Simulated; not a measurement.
Ionisation ladder of actinium, from Ac XLV to Ac LXVI. Each ion is in the ground configuration listed by NIST, and IE = E(next ion) - E(this ion). Method: scalar-relativistic Kohn-Sham, PBE, spin-polarised, spherical densities, finite nucleus; open shells are filled with parallel spins first (spin-orbit coupling, left out, can overturn this in heavy ions); Fermi nuclear charge, rms radius 5.6697 fm; computed with a radial shooting solver on a logarithmic mesh with Libxc functionals.

species        configuration  IE, Delta-SCF (eV)  -e(HOMO) (eV)     HOMO
Ac XLV              [Kr] 4d9                   ?         2353.3  4d down
Ac XLVI             [Kr] 4d8                   ?         2420.4  4d down
Ac XLVII            [Kr] 4d7              2519.8         2487.7  4d down
Ac XLVIII           [Kr] 4d6              2587.5         2555.4  4d down
Ac XLIX             [Kr] 4d5              2673.5         2640.4    4d up
Ac L                [Kr] 4d4              2743.6         2710.2    4d up
Ac LI               [Kr] 4d3              2813.9         2780.4    4d up
Ac LII              [Kr] 4d2              2884.6         2851.0    4d up
Ac LIII             [Kr] 4d1              2955.5         2921.8    4d up
Ac LIV                  [Kr]              3337.2         3304.8       4p
Ac LV      [Ar] 3d10 4s2 4p5              3406.6         3374.4  4p down
Ac LVI     [Ar] 3d10 4s2 4p4              3475.2         3443.5  4p down
Ac LVII    [Ar] 3d10 4s2 4p3              3564.1         3530.9    4p up
Ac LVIII   [Ar] 3d10 4s2 4p2              3634.9         3602.0    4p up
Ac LIX     [Ar] 3d10 4s2 4p1              3704.8         3672.3    4p up
Ac LX          [Ar] 3d10 4s2                   ?         4080.6       4s
Ac LXI         [Ar] 3d10 4s1              4195.3         4161.0    4s up
Ac LXII            [Ar] 3d10              6836.5         6760.1       3d
Ac LXIII            [Ar] 3d9              6998.4         6921.6  3d down
Ac LXIV             [Ar] 3d8                   ?         7084.1  3d down
Ac LXV              [Ar] 3d7              7324.8         7247.3  3d down
Ac LXVI             [Ar] 3d6              7488.9         7411.2  3d down

Estimate the withheld Delta-SCF values.

Answer. Ac XLV: 2385.1 eV (NIST 2362); Ac XLVI: 2452.3 eV (NIST 2430); Ac LX: 4114.7 eV (NIST 4093); Ac LXIV: 7161.3 eV (NIST 7088).

Cost: 23 timed runs behind this took 0.12 to 0.19 s of wall time each (median 0.16 s), on one thread (processor not recorded).
